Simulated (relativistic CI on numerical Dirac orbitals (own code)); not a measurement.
## Sg²³⁺: computed level list

These numbers are calculated, not measured: Dirac-Coulomb-Breit CI, separate exchange-only KLI orbitals for each configuration, QED by a radiative potential, unscaled Slater integrals (own radial code, finite nucleus).

Configurations in the expansion (outside the closed core [Xe] 4f14): 5d¹⁰5f³6s², 5d¹⁰5f⁴6s, 5d¹⁰5f³6s6p, 5d¹⁰5f²6s²6p, 5d¹⁰5f³6s6d, 5d¹⁰5f²6s6p², 5d¹⁰5f²6s²5g, 5d⁹5f⁴6s², 5d¹⁰5f⁴6d, 5d¹⁰5f²6s²6d, 5d¹⁰5f³6s6f, 5d¹⁰5f6s²6p6d, 5d¹⁰5f6s²5g6p, 5d¹⁰5f²6s²7s, 5d¹⁰5f²6s²6f, 5d¹⁰5f³6s7s, 5d¹⁰5f²6s²7p, 5d¹⁰5f6s²6p6g, 5d¹⁰5f6s²6d6f, 5d¹⁰5f²6s²8s, 5d¹⁰5f²6s²7f, 5d¹⁰5f²6s²9s, 5d¹⁰5f6s²6p², 5d¹⁰5f6s6p³, 5d¹⁰6s²6p³, 5d¹⁰5f6s6p²6d, 5d¹⁰6s²5g6p², 5d¹⁰5f6s²6d², 5d¹⁰5f6s6p6d², 5d¹⁰6s²6p6d², 5d¹⁰5f6s6d³, 5d¹⁰6s²5g6d². Double excitations out of closed p, d and f shells are left out; levels of such configurations are missing from the list, as are those of other unlisted configurations, and high levels can miss mixing partners.

The lowest level is 5d¹⁰5f³6s² ⁴I°9/2, with 68 % of that term; Hund's rules for 5d¹⁰5f³6s² give ⁴I° with J = 9/2, in agreement.

| No. | Configuration | Term | J | E (cm⁻¹) | % | Lifetime (s) | jj configuration (%) |
| --- | --- | --- | --- | --- | --- | --- | --- |
| 1 | 5d¹⁰5f³6s² | ⁴I° | 9/2 | 0.0 | 68 |  | 5f5/2^3 (94) |
| 2 | 5d¹⁰5f³6s² | ⁴F° | 3/2 | 24499.2 | 40 |  | 5f5/2^3 (93) |
| 3 | 5d¹⁰5f³6s² | ⁴I° | 11/2 | 35384.1 | 90 | 6.95e-04 | 5f5/2^2 5f7/2 (97) |
| 4 | 5d¹⁰5f³6s² | ⁴G° | 5/2 | 40005.7 | 49 | 1.03e-01 | 5f5/2^3 (88) |
| 5 | 5d¹⁰5f³6s² | ²G° | 9/2 | 50086.6 | 35 | 9.47e-04 | 5f5/2^2 5f7/2 (93) |
| 6 | 5d¹⁰5f³6s² | ⁴I° | 13/2 | 55576.8 | 58 | 4.70e-03 | 5f5/2^2 5f7/2 (78) |
| 7 | 5d¹⁰5f³6s² | ⁴S° | 3/2 | 57887.3 | 43 | 1.61e-03 | 5f5/2^2 5f7/2 (96) |
| 8 | 5d¹⁰5f³6s² | ⁴F° | 5/2 | 58123.8 | 64 | 1.43e-03 | 5f5/2^2 5f7/2 (96) |
| 9 | 5d¹⁰5f³6s² | ²G° | 7/2 | 60002.9 | 52 | 4.27e-03 | 5f5/2^2 5f7/2 (98) |
| 10 | 5d¹⁰5f³6s² | ²K° | 15/2 | 69022.5 | 44 | 2.88e-02 | 5f5/2^2 5f7/2 (79) |
| 11 | 5f⁴(5I)6s | ⁶I | 7/2 | 69056.1 | 65 | 6.83e-04 | 5f5/2^4 6s (76) |
| 12 | 5d¹⁰5f³6s² | ⁴G° | 7/2 | 69683.3 | 63 | 1.21e-03 | 5f5/2^2 5f7/2 (92) |
| 13 | 5d¹⁰5f³6s² | ⁴D° | 1/2 | 78990.8 | 56 | 1.17e-03 | 5f5/2^2 5f7/2 (97) |
| 14 | 5d¹⁰5f³6s² | ²H° | 11/2 | 79306.4 | 42 | 4.60e-03 | 5f5/2^2 5f7/2 (86) |
| 15 | 5d¹⁰5f³6s² | ⁴D° | 3/2 | 79307.0 | 44 | 2.17e-03 | 5f5/2^2 5f7/2 (88) |
| 16 | 5d¹⁰5f³6s² | ⁴D° | 5/2 | 79593.8 | 39 | 1.05e-03 | 5f5/2^2 5f7/2 (92) |
| 17 | 5f⁴(5I)6s | ⁶I | 9/2 | 80784.8 | 52 | 9.28e-05 | 5f5/2^4 6s (65) |
| 18 | 5d¹⁰5f³6s² | ⁴F° | 9/2 | 84076.6 | 33 | 2.92e-03 | 5f5/2^2 5f7/2 (60) |
| 19 | 5d¹⁰5f³6s² | ²K° | 13/2 | 84984.6 | 53 | 4.15e-04 | 5f5/2 5f7/2^2 (80) |
| 20 | 5f⁴(3F)6s | ⁴F | 3/2 | 94850.7 | 36 | 5.19e-06 | 5f5/2^4 6s (87) |
| 21 | 5d¹⁰5f³6s² | ²H° | 9/2 | 96336.2 | 38 | 4.63e-04 | 5f5/2 5f7/2^2 (88) |
| 22 | 5f⁴(3F)6s | ⁴F | 5/2 | 98533.8 | 22 | 3.19e-06 | 5f5/2^4 6s (82) |
| 23 | 5d¹⁰5f³6s² | ²G° | 7/2 | 98682.5 | 44 | 5.10e-04 | 5f5/2 5f7/2^2 (96) |
| 24 | 5d¹⁰5f³6s² | ²L° | 15/2 | 99047.4 | 51 | 8.47e-04 | 5f5/2 5f7/2^2 (62) |
| 25 | 5d¹⁰5f³6s² | ²H° | 11/2 | 101155.4 | 72 | 8.05e-04 | 5f5/2 5f7/2^2 (82) |
| 26 | 5f⁴(5I)6s | ⁶I | 11/2 | 102301.0 | 75 | 4.65e-04 | 5f5/2^3 5f7/2 6s (79) |
| 27 | 5d¹⁰5f³6s² | ²D° | 3/2 | 102747.1 | 33 | 5.09e-04 | 5f5/2 5f7/2^2 (92) |
| 28 | 5f⁴(5I)6s | ⁶I | 9/2 | 109592.8 | 34 | 9.55e-06 | 5f5/2^3 5f7/2 6s (56) |
| 29 | 5d¹⁰5f³6s² | ²D° | 5/2 | 110355.2 | 72 | 7.05e-04 | 5f5/2 5f7/2^2 (95) |
| 30 | 5f⁴(5F)6s | ⁶F | 1/2 | 112682.1 | 73 | 3.41e-05 | 5f5/2^3 5f7/2 6s (92) |
| 31 | 5d¹⁰5f³6s² | ²H° | 9/2 | 114616.0 | 55 | 5.87e-04 | 5f5/2 5f7/2^2 (79) |
| 32 | 5f⁴(5I)6s | ⁶I | 13/2 | 115925.8 | 61 | 2.93e-04 | 5f5/2^3 5f7/2 6s (62) |
| 33 | 5d¹⁰5f³6s² | ⁴D° | 7/2 | 115952.3 | 79 | 1.05e-03 | 5f5/2 5f7/2^2 (53) |
| 34 | 5d¹⁰5f³6s² | ²P° | 1/2 | 116541.4 | 55 | 6.33e-04 | 5f5/2 5f7/2^2 (97) |
| 35 | 5d¹⁰5f³6s² | ⁴G° | 11/2 | 116762.7 | 47 | 9.31e-04 | 5f5/2 5f7/2^2 (91) |
| 36 | 5f⁴(3G)6s | ⁴G | 7/2 | 116884.1 | 29 | 8.76e-06 | 5f5/2^3 5f7/2 6s (78) |
| 37 | 5f⁴(5F)6s | ⁶F | 3/2 | 118386.6 | 40 | 8.50e-06 | 5f5/2^3 5f7/2 6s (88) |
| 38 | 5d¹⁰5f³6s² | ²I° | 13/2 | 121161.6 | 89 | 1.25e-03 | 5f5/2 5f7/2^2 (98) |
| 39 | 5f⁴(5G)6s | ⁶G | 5/2 | 121476.2 | 44 | 5.58e-06 | 5f5/2^3 5f7/2 6s (92) |
| 40 | 5f⁴(5I)6s | ⁶I | 15/2 | 123916.4 | 35 | 1.75e-03 | 5f5/2^3 5f7/2 6s (72) |
| 41 | 5d¹⁰5f³6s² | ²D° | 3/2 | 124494.4 | 47 | 3.48e-04 | 5f5/2 5f7/2^2 (93) |
| 42 | 5f⁴(5F)6s | ⁶F | 7/2 | 125422.8 | 41 | 7.94e-06 | 5f5/2^3 5f7/2 6s (83) |
| 43 | 5d¹⁰5f³6s² | ²L° | 17/2 | 125534.6 | 100 | 1.39e-03 | 5f5/2 5f7/2^2 (100) |
| 44 | 5f⁴(5I)6s | ⁴I | 9/2 | 125766.9 | 44 | 1.84e-05 | 5f5/2^3 5f7/2 6s (94) |
| 45 | 5f⁴(5S)6s | ⁶S | 5/2 | 127288.6 | 37 | 3.50e-05 | 5f5/2^3 5f7/2 6s (81) |
| 46 | 5f⁴(3K)6s | ⁴K | 11/2 | 128678.2 | 50 | 2.74e-05 | 5f5/2^3 5f7/2 6s (89) |
| 47 | 5d¹⁰5f³6s² | ²F° | 5/2 | 130259.7 | 51 | 2.45e-04 | 5f5/2 5f7/2^2 (96) |
| 48 | 5f⁴(3K)6s | ⁴K | 17/2 | 130746.0 | 34 | 3.92e-05 | 5f5/2^3 5f7/2 6s (75) |
| 49 | 5f⁴(3L)6s | ⁴L | 13/2 | 134638.0 | 46 | 3.57e-05 | 5f5/2^3 5f7/2 6s (79) |
| 50 | 5f⁴(5D)6s | ⁶D | 1/2 | 135603.8 | 46 | 1.69e-05 | 5f5/2^4 6s (76) |
| 51 | 5f⁴(3G)6s | ²G | 7/2 | 136488.9 | 29 | 3.96e-06 | 5f5/2^3 5f7/2 6s (72) |
| 52 | 5d¹⁰5f³6s² | ²K° | 15/2 | 137640.5 | 56 | 3.68e-04 | 5f7/2^3 (80) |
| 53 | 5f⁴(3M)6s | ⁴M | 15/2 | 138184.2 | 41 | 1.39e-05 | 5f5/2^3 5f7/2 6s (88) |
| 54 | 5d¹⁰5f³6s² | ²G° | 9/2 | 138503.4 | 64 | 4.06e-04 | 5f7/2^3 (67) |
| 55 | 5f⁴(5F)6s | ⁴F | 3/2 | 138571.9 | 35 | 2.68e-06 | 5f5/2^3 5f7/2 6s (85) |
| 56 | 5f⁴(3G)6s | ⁴G | 11/2 | 139684.1 | 28 | 4.41e-06 | 5f5/2^3 5f7/2 6s (64) |
| 57 | 5f⁴(3G)6s | ⁴G | 5/2 | 140300.8 | 42 | 3.48e-06 | 5f5/2^3 5f7/2 6s (85) |
| 58 | 5f⁴(3F)6s | ²F | 5/2 | 143104.9 | 27 | 1.08e-06 | 5f5/2^3 5f7/2 6s (68) |
| 59 | 5f⁴(5F)6s | ⁶F | 9/2 | 144538.1 | 41 | 4.10e-06 | 5f5/2^2 5f7/2^2 6s (48) |
| 60 | 5f⁴(3F)6s | ⁴F | 3/2 | 145504.7 | 19 | 1.19e-05 | 5f5/2^3 5f7/2 6s (86) |
| 61 | 5d¹⁰5f³6s² | ²G° | 7/2 | 147999.3 | 54 | 3.40e-04 | 5f5/2 5f7/2^2 (48) |
| 62 | 5f⁴(3I)6s | ⁴I | 9/2 | 148907.2 | 32 | 3.61e-06 | 5f5/2^3 5f7/2 6s (87) |
| 63 | 5f⁴(3K)6s | ²K | 13/2 | 151828.6 | 33 | 7.91e-06 | 5f5/2^2 5f7/2^2 6s (48) |
| 64 | 5d¹⁰5f³6s² | ²F° | 7/2 | 152175.1 | 64 | 4.13e-04 | 5f5/2 5f7/2^2 (79) |
| 65 | 5f⁴(5I)6s | ⁶I | 15/2 | 154266.5 | 38 | 1.32e-05 | 5f5/2^2 5f7/2^2 6s (49) |
| 66 | 5d¹⁰5f³6s² | ²D° | 3/2 | 154673.4 | 47 | 2.50e-04 | 5f7/2^3 (95) |
| 67 | 5d¹⁰5f³6s² | ²G° | 9/2 | 155160.1 | 71 | 4.21e-04 | 5f5/2 5f7/2^2 (64) |
| 68 | 5f⁴(5I)6s | ⁴I | 11/2 | 155330.7 | 39 | 1.39e-05 | 5f5/2^2 5f7/2^2 6s (72) |
| 69 | 5d¹⁰5f³6s² | ²H° | 11/2 | 156213.5 | 55 | 3.21e-04 | 5f7/2^3 (88) |
| 70 | 5f⁴(5D)6s | ⁶D | 3/2 | 156294.4 | 66 | 1.01e-05 | 5f5/2^3 5f7/2 6s (82) |

Energies count from the lowest computed level; ° marks odd parity; lifetimes are radiative, by E1, M1, E2, M2, E3 decay to levels of this space only; some are left blank where a channel outside the calculation adds to the decay or the decay crosses a small, uncertain gap. Percentages are summed over parent terms; the parents shown are those of the largest component, closed shells are left out there. Filled j subshells are mostly left out of the jj labels.

The mean weight of the leading LS term, summed over parents, in these 70 levels is 49 %, and that of the leading jj configuration (from the same eigenvectors) 81 %, so jj coupling describes them better and the LS labels are nominal.

At this charge transitions that keep the count of f electrons are usually good to a few per cent. Terms inside the open d or f shell come out 10 to 20 % too wide with unscaled integrals. Levels that differ in their count of f electrons can be misplaced by several ten thousand cm⁻¹, since the correlation energy of f electrons is missing or only estimated; rates across such gaps can be off by orders of magnitude.

LS names give the leading component of a level, which can be under half, so a name can repeat, a term be missing and a line seem to break the LS rules.

Run time: the run behind this took 12 s (wall time) on one thread of Arm Neoverse V1. The host was shared with other jobs.
